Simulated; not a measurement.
Reactions of C₂H₉AlSi₂ (`C[SiH2][Al]1[CH2][SiH2]1`).

Gas-phase electronic energies from the program, PBE0-D4/def2-TZVP geometries. CCSD(T)/CBS adds triple-zeta CCSD(T) − MP2 to the extrapolated MP2 energy (def2 sets, frozen cores). This one scheme is used for every species, atoms too. Functionals use def2-TZVPP. No spin–orbit coupling; open shells (•) take unrestricted orbitals. Spin–orbit coupling would lower the free atoms: a little for Al, C, Si. For Ge outer-core shells are correlated without core-valence functions, so the limit isn't a true one: a few kJ/mol of doubt a bond, and 10 to 20 or more in all where bonds break to atoms. Scalar relativity is left out up to krypton. Each species was taken in one conformer, which may not be the lowest.

```
                                                                                         reaction  CCSD(T)/CBS(def2) (kcal/mol)
         `C[SiH2][Al]1[CH2][SiH2]1` + `C[SiH](S)Cl` → `C[SiH2]S[SiH](C)Cl` + `[CH2]1[AlH][SiH2]1`                         -14.3
                           `C[SiH2][Al]1[CH2][SiH2]1` + HCl → `[Cl][Al]1[CH2][SiH2]1` + `C[SiH3]`                             ?
`C[SiH2][Al]1[CH2][SiH2]1` + `Cl[SiH2][S][GeH3]` → `[GeH3][Al]1[CH2][SiH2]1` + `C[SiH2]S[SiH2]Cl`                             ?
                                           `C[SiH2][Al]1[CH2][SiH2]1` → Al• + 2 C• + 9 H• + 2 Si•                        1090.9
                                 `C[SiH2][Al]1[CH2][SiH2]1` → `[CH3][Al]1[CH2][SiH2]1` + `[SiH2]`                             ?
                            `C[SiH2][Al]1[CH2][SiH2]1` + H–F → `[F][Al]1[CH2][SiH2]1` + `C[SiH3]`                         -39.2
                        `C[SiH2][Al]1[CH2][SiH2]1` + SiH₄ → `[SiH3][Al]1[CH2][SiH2]1` + `C[SiH3]`                          -0.7
                       `C[SiH2][Al]1[CH2][SiH2]1` → `[SiH3][Al]1[CH2][SiH2]1` + `[CH2]` (triplet)                         112.9
      `C[SiH2][Al]1[CH2][SiH2]1` + `[SiH3]N[SiH3]` → `[SiH3][Al]1[CH2][SiH2]1` + `C[SiH2]N[SiH3]`                          -2.4
                 `C[SiH2][Al]1[CH2][SiH2]1` + `N[SiH3]` → `C[SiH2]N[SiH3]` + `[CH2]1[AlH][SiH2]1`                         -11.4
```

(1) Fill in the missing values. (Estimate.)

Largest T1 diagnostic: 0.018, for Al•.

## Answers

(1) The program gave: `C[SiH2][Al]1[CH2][SiH2]1` + HCl → `[Cl][Al]1[CH2][SiH2]1` + `C[SiH3]`: -35.7 kcal/mol; `C[SiH2][Al]1[CH2][SiH2]1` + `Cl[SiH2][S][GeH3]` → `[GeH3][Al]1[CH2][SiH2]1` + `C[SiH2]S[SiH2]Cl`: -11.1 kcal/mol; `C[SiH2][Al]1[CH2][SiH2]1` → `[CH3][Al]1[CH2][SiH2]1` + `[SiH2]`: +58.0 kcal/mol.

Wall-clock times of runs on species here (2 to 15 atoms): PBE0-D4/def2-TZVPP single point (20 runs), 0.15 to 7.5 s each on 2 to 4 threads, plus one NVIDIA H100 GPU for one of the runs; CCSD(T)/def2-TZVPP single point (20 runs), 0.25 s to 15 min each on 2 to 4 threads, plus one NVIDIA H100 GPU for 2 of the runs; PBE0-D4/def2-TZVP relaxation (20 runs), 0.65 s to 2 min each on 2 to 4 threads, plus one NVIDIA H100 GPU for one of the runs; PBE0-D4/def2-TZVP vibrational analysis (16 runs), 0.9 s to 4.2 min each on 2 to 4 threads. They ran on various AMD EPYC, Arm Neoverse and Intel Xeon processors (where recorded). Some hosts and some GPUs were shared, so the times are rough. The program was a development build.
